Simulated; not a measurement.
A set of 12 reactions (redistribution), with CCSD(T)/CBS values in kJ/mol:

```tsv
reaction	ΔE
`[NH2][SnH]([OH])[F]` + `CB(N)[SiH2]Cl` → `[CH3][SnH]([NH2])[OH]` + `NB(F)[SiH2]Cl`	-49.7
`CBN[SiH3]` + `FCN[SiH3]` → `FBN[SiH3]` + `CCN[SiH3]`	-148.8
`C[SiH2]C1=C[SiH2]1` + `F[SiH2]S[SiH3]` → `C[SiH2]S[SiH2]F` + `[SiH3]C1=C[SiH2]1`	-6.2
`[OH][GeH]1[O][AlH]1` + `[NH2][AlH][AlH2]` → `[NH2][GeH]1[O][AlH]1` + `[OH][AlH][AlH2]`	-21.2
`N[Si]([SiH3])(Cl)O[SiH3]` + `[Cl][AlH][Cl]` → `N[SiH]([SiH3])Cl` + `[SiH3][O][Al]([Cl])[Cl]`	-30.0
`CBN[SiH3]` + `C[CH2][AlH][Br]` → `[SiH3][CH2][AlH][Br]` + `CBNC`	43.0
`C=NB(F)[SiH3]` + `F[CH2][InH][F]` → `F[CH2][InH][SiH3]` + `C=NB(F)F`	-96.6
`CB(C)OC=O` + `N[CH2][GeH3]` → `CB(C)CN` + `O=C[O][GeH3]`	52.0
`CC[BH][SnH3]` + `N[SiH](O)S[SiH3]` → `CCBS[SiH3]` + `N[SiH](O)[SnH3]`	-34.9
`C[O][AlH][CH2]F` + `N[SiH]([SiH3])[SiH3]` → `C[O][AlH][NH2]` + `FC[SiH]([SiH3])[SiH3]`	-60.5
`C=NB(F)[SiH3]` + `N[SiH](O)Cl` → `N[SiH]([SiH3])Cl` + `C=NB(O)F`	-18.8
`O=[CH][GeH3]` + `CO[SiH2]N[SiH2]F` → `CO[SiH2][NH][GeH3]` + `O=C[SiH2]F`	66.3
```

Isolated molecules relaxed with PBE0-D4/def2-TZVP; ΔE leaves out vibrations. CCSD(T)/CBS is the MP2 limit (def2-TZVPP, def2-QZVPP) plus CCSD(T) − MP2 in def2-TZVPP, frozen cores. This one scheme is used for every species. DFT in def2-TZVPP. B3LYP here is the variant with VWN-RPA as its local correlation; programs differ in this. def2 core potentials past Kr. For Br, Ge, In, Sn outer-core shells are correlated without core-valence functions, which leaves a few kJ/mol of doubt a bond. Scalar relativity is left out up to krypton. Each species was taken in one conformer, which may not be the lowest.

(1) Give the mean, mean absolute and largest difference (level minus CCSD(T)/CBS, kJ/mol) for: B3LYP-D4, ωB97M-V, B2PLYP, PBE, r2SCAN, PBE0, HF/def2-TZVPP, MP2/def2-TZVPP, CCSD/def2-TZVPP, HF/def2-QZVPP, MP2/def2-QZVPP, HF/CBS(def2), MP2/CBS(def2), CCSD/CBS(def2). (Best estimate.)

The largest T1 diagnostic in the set is 0.016, for `[OH][GeH]1[O][AlH]1` (customary mark 0.02).

CCSD(T)/CBS is a level of theory with its own doubt, and the functionals carry their triple-zeta basis error, so these figures describe this set and don't rank the functionals.

## Answers

(1) Computed: 
```csv
level,mean,mean absolute,largest
B3LYP-D4,1.2,2.8,6.6
ωB97M-V,0.4,2.2,5.9
B2PLYP,-0.5,1.8,-5.7
PBE,0.9,6.2,13.8
r2SCAN,0.8,3.9,6.9
PBE0,-1.0,3.6,8.0
HF/def2-TZVPP,-3.5,5.6,-23.8
MP2/def2-TZVPP,-2.4,2.9,-9.3
CCSD/def2-TZVPP,-2.4,2.6,-13.4
HF/def2-QZVPP,-2.9,5.2,-21.4
MP2/def2-QZVPP,-1.1,2.0,-5.3
HF/CBS(def2),-2.8,5.2,-21.1
MP2/CBS(def2),-0.4,1.7,-5.3
CCSD/CBS(def2),-0.5,1.2,-4.1
```

Wall-clock times of runs on species here (4 to 15 atoms): PBE0-D4/def2-TZVPP single point (45 runs), 0.9 to 15 s each on 2 to 4 threads, plus one NVIDIA H100 GPU for 4 of the runs; wB97M-V/def2-TZVPP single point (45 runs), 3.4 to 24 s each on 2 to 4 threads, plus one NVIDIA H100 GPU for 4 of the runs; MP2/def2-QZVPP single point (42 runs), 4 to 50 s each on 2 to 4 threads, plus one NVIDIA H100 GPU for 4 of the runs; PBE0-D4/def2-TZVP vibrational analysis (30 runs), 11 s to 8.5 min each on 2 to 4 threads, plus one NVIDIA H100 GPU for one of the runs. They ran on various AMD EPYC, Arm Neoverse and Intel Xeon processors (where recorded). Some hosts and some GPUs were shared, and the program was a development build.
